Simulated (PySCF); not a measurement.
Members of one series of related molecules.

All values: PBE0/pcSseg-1 (PySCF) at GFN2-xTB geometries, gas phase, one conformer each.

Problem. Rank by HOMO energy, highest first.
A. `c1(cn(C)nc1F)C(C)=O`
B. `CC(=O)c1cnn(C)c1C`
C. `CC(=O)C1=C([SiH3])N(C)N=C1`

Solution. B (-7.10 eV), A (-7.32 eV), C (-7.48 eV).

Problem. Rank by the lowest Hirshfeld charge on any atom, highest value first.
A. `CC(=O)c1cn(C)nc1C`
B. `O=C(c1cn(C)nc1[SiH3])C`
C. `CC(=O)C1=CN(C)N=C1F`

Solution. B (-0.202 e), A (-0.238 e), C (-0.254 e).

Problem. Rank by dipole moment, lowest first.
A. `[CH3:1][C:2](=[O:3])[c:4]1[cH:5][n:6]([CH3:7])[n:8][c:9]1[CH3:10]` with C1–C2–C4–C5 0°
B. `[CH3:1][C:2](=[O:3])[c:4]1[cH:5][n:6][n:7]([CH3:8])[c:9]1[CH3:10]` with C1–C2–C4–C5 1°
C. `[CH3:1][C:2](=[O:3])[c:4]1[cH:5][n:6]([CH3:7])[n:8][c:9]1[F:10]` with C1–C2–C4–C5 180°
D. `[CH3:1][C:2](=[O:3])[c:4]1[cH:5][n:6][n:7]([CH3:8])[c:9]1[Cl:10]` with C1–C2–C4–C5 180°
E. `[CH3:1][C:2](=[O:3])[c:4]1[cH:5][n:6]([CH3:7])[n:8][c:9]1[SiH3:10]` with C1–C2–C4–C5 0°
F. `[CH3:1][C:2](=[O:3])[c:4]1[cH:5][n:6]([CH3:7])[n:8][c:9]1[Cl:10]` with C1–C2–C4–C5 180°

Solution. B (2.55 D), F (2.99 D), C (3.16 D), D (4.58 D), A (4.97 D), E (5.93 D).

All values together:

```json
{"SMILES": "CC(=O)c1cnn(C)c1Cl", "formula": "C6H7ClN2O", "μ (D)": "4.58", "HOMO (eV)": "-7.36", "LUMO (eV)": "-1.16", "lowest IAO charge (e)": "-0.479 (C)", "highest IAO charge (e)": "+0.381 (C)", "lowest Hirshfeld charge (e)": "-0.244 (O)", "highest Hirshfeld charge (e)": "+0.152 (C)"}
{"SMILES": "CC(=O)c1cn(C)nc1C", "formula": "C7H10N2O", "μ (D)": "4.97", "HOMO (eV)": "-7.10", "LUMO (eV)": "-0.96", "lowest IAO charge (e)": "-0.479 (C)", "highest IAO charge (e)": "+0.376 (C)", "lowest Hirshfeld charge (e)": "-0.238 (O)", "highest Hirshfeld charge (e)": "+0.151 (C)"}
{"SMILES": "CC(=O)c1cnn(C)c1C", "formula": "C7H10N2O", "μ (D)": "2.55", "HOMO (eV)": "-7.10", "LUMO (eV)": "-0.85", "lowest IAO charge (e)": "-0.477 (C)", "highest IAO charge (e)": "+0.378 (C)", "lowest Hirshfeld charge (e)": "-0.242 (O)", "highest Hirshfeld charge (e)": "+0.152 (C)"}
{"SMILES": "CC(=O)c1cn(C)nc1F", "formula": "C6H7FN2O", "μ (D)": "3.16", "HOMO (eV)": "-7.32", "LUMO (eV)": "-1.08", "lowest IAO charge (e)": "-0.478 (C)", "highest IAO charge (e)": "+0.383 (C)", "lowest Hirshfeld charge (e)": "-0.254 (O)", "highest Hirshfeld charge (e)": "+0.151 (C)"}
{"SMILES": "CC(=O)c1cnn(C)c1[SiH3]", "formula": "C6H10N2OSi", "μ (D)": "1.56", "HOMO (eV)": "-7.48", "LUMO (eV)": "-1.33", "lowest IAO charge (e)": "-0.471 (C)", "highest IAO charge (e)": "+0.619 (Si)", "lowest Hirshfeld charge (e)": "-0.200 (O)", "highest Hirshfeld charge (e)": "+0.283 (Si)"}
{"SMILES": "CC(=O)c1cn(C)nc1[SiH3]", "formula": "C6H10N2OSi", "μ (D)": "5.93", "HOMO (eV)": "-7.40", "LUMO (eV)": "-1.26", "lowest IAO charge (e)": "-0.474 (C)", "highest IAO charge (e)": "+0.623 (Si)", "lowest Hirshfeld charge (e)": "-0.202 (O)", "highest Hirshfeld charge (e)": "+0.284 (Si)"}
{"SMILES": "CC(=O)c1cn(C)nc1Cl", "formula": "C6H7ClN2O", "μ (D)": "2.99", "HOMO (eV)": "-7.32", "LUMO (eV)": "-1.11", "lowest IAO charge (e)": "-0.477 (C)", "highest IAO charge (e)": "+0.382 (C)", "lowest Hirshfeld charge (e)": "-0.252 (O)", "highest Hirshfeld charge (e)": "+0.151 (C)"}
```

Conformers: `[CH3:1][C:2](=[O:3])[c:4]1[cH:5][n:6][n:7]([CH3:8])[c:9]1[Cl:10]` with C1–C2–C4–C5 180°; `[CH3:1][C:2](=[O:3])[c:4]1[cH:5][n:6]([CH3:7])[n:8][c:9]1[CH3:10]` with C1–C2–C4–C5 0°; `[CH3:1][C:2](=[O:3])[c:4]1[cH:5][n:6][n:7]([CH3:8])[c:9]1[CH3:10]` with C1–C2–C4–C5 1°; `[CH3:1][C:2](=[O:3])[c:4]1[cH:5][n:6]([CH3:7])[n:8][c:9]1[F:10]` with C1–C2–C4–C5 180°; `[CH3:1][C:2](=[O:3])[c:4]1[cH:5][n:6][n:7]([CH3:8])[c:9]1[SiH3:10]` with C1–C2–C4–C5 0°; `[CH3:1][C:2](=[O:3])[c:4]1[cH:5][n:6]([CH3:7])[n:8][c:9]1[SiH3:10]` with C1–C2–C4–C5 0°; `[CH3:1][C:2](=[O:3])[c:4]1[cH:5][n:6]([CH3:7])[n:8][c:9]1[Cl:10]` with C1–C2–C4–C5 180°.

Run times: 7 timed runs behind this (PBE0/pcSseg-1 NMR shielding; inputs of 17 to 20 atoms) needed 35 s to 3.2 min of wall time each (median 65 s), on one thread of various Arm Neoverse processors (where recorded). Some hosts were shared, so the times are rough.
